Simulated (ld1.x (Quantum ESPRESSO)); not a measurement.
vanadium (V): excitation energies, all-electron against PAW

ld1.x (Quantum ESPRESSO) 7.5 input, shortened:

```
&input
   title='V', zed=23., rel=1, dft='PBE', iswitch=3,
   config='[Ar] 3d3 4s2 4p0'
 /
 &inputp
   pseudotype=3, lpaw=.true., tm=.true., lloc=-1, rcloc=1.70,
   nlcc=.true., new_core_ps=.true., rcore=1.15,
   which_augfun='PSQ', rmatch_augfun_nc=.true.
 /
6
3S  1  0   2.00   0.00  1.80  2.00  0.0
4S  2  0   2.00   0.00  1.80  2.00  0.0
3P  2  1   6.00   0.00  1.55  1.80  0.0
4P  3  1   0.00   0.00  1.55  1.80  0.0
3D  3  2   3.00   0.00  1.70  2.35  0.0
3D  3  2   0.00   2.35  1.70  2.35  0.0
 &test
   configts(1)='3s2 3p6 3d3 4s2 4p0'
 /
```

Energies are relative to the spin-unpolarised reference configuration 3s2 3p6 3d3 4s2 4p0; without spin polarisation the order of configurations can differ from experiment.

Its overlap operator is not positive definite in a basis up to 400 Ry (lowest eigenvalue s -0.14), so the file is unfit for use: the generalised eigenproblem breaks down once the basis is large enough, and its test numbers describe a broken file.

```tsv
valence configuration	charge	ΔE all-electron (eV)	error AE − PS (meV)
3s2 3p6 3d3 4s1 4p0	+1	7.735	-0.6
3s2 3p6 3d3 4s0 4p0	+2	22.031	-1.5
3s2 3p6 3d2 4s0 4p0	+3	50.928	+15
3s2 3p6 3d3 4s1.5 4p0	+0.5	3.092	-0.3
3s2 3p6 3d3.5 4s1.5 4p0	0	0.055	+1.2
3s2 3p6 3d3 4s1 4p1	0	3.347	+0.2
3s2 3p6 3d3 4s0 4p2	0	6.855	+2.5
```

Levels in the configuration 3s2 3p6 3d3 4s0 4p0:

```tsv
level	all-electron (eV)	pseudo (eV)
3s	-86.777	-86.778
3p	-60.584	-60.586
3d	-21.317	-21.319
```

The ghost test of this file was not conclusive.

Cost: the calculation behind this took 2 s on one thread (processor not recorded).
